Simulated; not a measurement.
The osmium ion Os2+, 74 electrons, occupied as [Kr] 4d10 4f14 5s2 5p4 5d8 (not the ground configuration).

Method: scalar-relativistic Kohn-Sham, PBE, spin-unpolarised, spherical densities, finite nucleus; Fermi nuclear charge, rms radius 5.4126 fm; computed with a radial shooting solver on a logarithmic mesh with Libxc functionals.

Energy parts (eV):
total: -469298.10
kinetic: 519936.14
electron-nucleus: -1161284.12
Hartree: 181229.91
exchange-correlation: -9180.02

Orbitals (lengths in bohr, moments of r in powers of bohr; r(90%) holds 90 % of the orbital's charge):
orbital  occ.  eigenvalue (eV)  r(90%)       <r^4>      <r^2>      <r>
1s          2        -73870.74  0.0323   5.124e-07  0.0004336  0.01774
2s          2        -12885.20   0.116  0.00007627   0.006643  0.07491
2p          6        -11226.01   0.110  0.00006063   0.005532  0.06727
3s          2        -3016.202   0.284    0.002784    0.04299   0.1939
3p          6        -2528.748   0.291    0.003018    0.04388   0.1945
3d         10        -1983.293   0.273    0.002326    0.03637   0.1762
4s          2        -654.6594   0.619     0.06413     0.2105   0.4319
4p          6        -494.7191   0.667     0.08548     0.2399   0.4593
4d         10        -295.8452   0.731      0.1222     0.2764   0.4887
4f         14         -74.7423   0.902      0.3086     0.3768   0.5535
5s          2        -112.8651    1.43       1.829      1.120   0.9993
5p          4         -71.5904    1.68       3.429      1.506    1.154
5d          8         -25.0509    2.50       16.88      3.106    1.631

The highest occupied level is 5d at -25.051 eV. The density falls to 0.001 e/bohr^3 at r = 3.66 bohr. The electron density at the nucleus is 1.789e+06 e/bohr^3 (large components only). Summed over all electrons, <r^2> = 43.77 bohr^2, which gives a Langevin (diamagnetic) susceptibility term of -34.7 x 10^-6 cm^3/mol.

The calculation behind this took 0.2 s of wall time on one thread (processor not recorded).
